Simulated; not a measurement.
**Reading a saddle point**

A first-order saddle point of SiH₂F₄, closed shell, PBE0-D4/def2-TZVP, with one imaginary mode of 1057i cm⁻¹:

```json
{"atom": "Si1", "x (Å)": "-0.3628", "y (Å)": "-0.1074", "z (Å)": "-0.1323"}
{"atom": "H2", "x (Å)": "1.2492", "y (Å)": "-0.4481", "z (Å)": "-0.2342"}
{"atom": "F3", "x (Å)": "-0.5337", "y (Å)": "-1.3067", "z (Å)": "-1.1629"}
{"atom": "F4", "x (Å)": "-1.1967", "y (Å)": "-0.6258", "z (Å)": "1.0922"}
{"atom": "F5", "x (Å)": "-0.9623", "y (Å)": "1.0929", "z (Å)": "-0.9466"}
{"atom": "H6", "x (Å)": "1.2571", "y (Å)": "0.3211", "z (Å)": "0.4152"}
{"atom": "F7", "x (Å)": "0.5492", "y (Å)": "1.0740", "z (Å)": "0.9686"}
```

Basis: def2-TZVPP and def2-QZVPP; cores frozen in the correlated methods. Extrapolation: Hartree–Fock as exp(−7.88 √X), correlation as X^−2.97.

**Question.** Which contacts change along the imaginary mode, and what lies on either side? (A judgement: the text doesn't fix the answer.)

**Answer.** Computed: The step is SiHF₃ ([F][SiH]([F])[F]) + HF → SiF₄ ([F][Si]([F])([F])[F]) + H₂, with the molecules in contact on both sides. Shortening one way: Si1–F7, H2–H6; lengthening the same way: Si1–H2, H6–F7.
```json
{"pair": "Si1–F7", "one side (Å)": "3.45", "saddle (Å)": "1.85", "other side (Å)": "1.56"}
{"pair": "H2–H6", "one side (Å)": "3.18", "saddle (Å)": "1.01", "other side (Å)": "0.75"}
{"pair": "Si1–H2", "one side (Å)": "1.46", "saddle (Å)": "1.65", "other side (Å)": "3.83"}
{"pair": "H6–F7", "one side (Å)": "0.92", "saddle (Å)": "1.17", "other side (Å)": "3.07"}
```

**Question.** Which side is lower, and how far does the saddle lie above each? (To be estimated.)

**Answer.** By the calculation: The side with Si1–F7, H2–H6 short is lower by 113.1 kJ/mol; the saddle lies 264.9 kJ/mol above it and 151.8 kJ/mol above the other (CCSD(T) at an estimated basis limit (MP2 extrapolated from triple and quadruple zeta, plus CCSD(T) − MP2 in triple zeta); electronic energies).

No T1 diagnostic of these runs exceeds 0.013.

Labels in which every atom is bracketed show which atoms are joined, not bond orders.

For scale, one of the runs: CCSD(T)/def2-TZVPP, 194 basis functions, launched by `dft run in.yaml --threads 4 --pin off --events-out ev --progress --plain --max-ram 9574MiB`. Hardware: 4 CPU threads of an AMD EPYC 9B45, shared host. Wall time 20 s; peak host memory 2.5 GiB.
